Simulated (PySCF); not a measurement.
Delta-SCF ions had no search for a lower state. Excitations are Tamm–Dancoff values on a coarser integration grid. The basis has no diffuse functions, so Rydberg states are missing or too high.

Cartesian coordinates (Å):
SMILES: OCC[SiH3]
```xyz
12

O     -1.2378     0.2516    -1.4508
C     -1.0267    -0.6920    -0.4032
C     -0.0974    -0.1584     0.6825
Si     1.4756     0.6002    -0.0293
H     -1.6652     1.0274    -1.0688
H     -0.5750    -1.5594    -0.8906
H     -1.9861    -1.0155     0.0247
H      0.1700    -0.9695     1.3697
H     -0.6141     0.5956     1.2901
H      2.4787     0.7679     1.0572
H      1.2247     1.9375    -0.6226
H      2.0467    -0.2973    -1.0669
```
Charge 0, multiplicity 1.

Problem. What HOMO–LUMO gap, T1 excitation (TDA), S1–T1 gap (TDA), HOMO, vertical ionisation energy (Delta-SCF), S1 oscillator strength, S1 excitation (TDA) and LUMO does r2SCAN-D4/def2-TZVP (PySCF) give?

Solution. 
```
Item                                      Result
--------------------------------------  --------
HOMO–LUMO gap                            7.11 eV
T1 excitation (TDA)                      6.85 eV
S1–T1 gap (TDA)                          0.31 eV
HOMO                                    -6.75 eV
vertical ionisation energy (Delta-SCF)  10.01 eV
S1 oscillator strength                     0.017
S1 excitation (TDA)                      7.16 eV
LUMO                                     0.37 eV
```
